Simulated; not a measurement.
Values are calculated unless marked as measured or tabulated.
All-electron atom: Pa+ in [Rn] 5f1.5 7s2 7p0.5 (fractional occupations, a model configuration). Code: a radial shooting solver on a logarithmic mesh with Libxc functionals. Model: scalar-relativistic Kohn-Sham, LDA (Slater exchange, Perdew-Wang correlation), spin-polarised, spherical densities, point nucleus; open shells are filled with parallel spins first (spin-orbit coupling, left out, can overturn this in heavy ions).

Normalised radial functions P(r) = r R(r), r in bohr:

```
   r/bohr * 6p down, o 5f up (the largest magnitude, 0.871, reaches the edge; | marks zero, & curves that meet)
0.0006463                             &
0.0008972                             &
 0.001236                             &
 0.001715                             &
 0.002362                             &
 0.003279                             &
 0.004515                             o*
 0.006268                             o*
 0.008632                             o *
  0.01198                             o  *
   0.0165                             o   *
  0.02291                             o    *
  0.03155                             o    *
  0.04379                             |o  *
  0.06031                             *o
  0.08372                        *    |  o
   0.1153                      *      |     o
     0.16                           * |         o
   0.2204                             |      *     o
    0.306                             |        * o
   0.4214                          *  | o
   0.5849               *  o          |
   0.8055      o               *      |
    1.118  o                          |             *
     1.54      o                      |                          *
    2.138              o              |                     *
    2.944                     o       |         *
    4.087                          o  |  *
    5.628                            o*
    7.813                             &
    10.76                             &
    14.94                             &
```

6p down: eigenvalue -31.764 eV, 4 radial nodes at r = 0.0604, 0.172, 0.397, 0.904 bohr, <r> = 1.83 bohr, 90 % of the charge inside 2.63 bohr. 5f up: eigenvalue -12.907 eV, 1 radial node at r = 0.449 bohr, <r> = 1.48 bohr, 90 % of the charge inside 2.38 bohr.

Time and hardware: the calculation behind this took 0.5 s of wall time on one thread (processor not recorded).
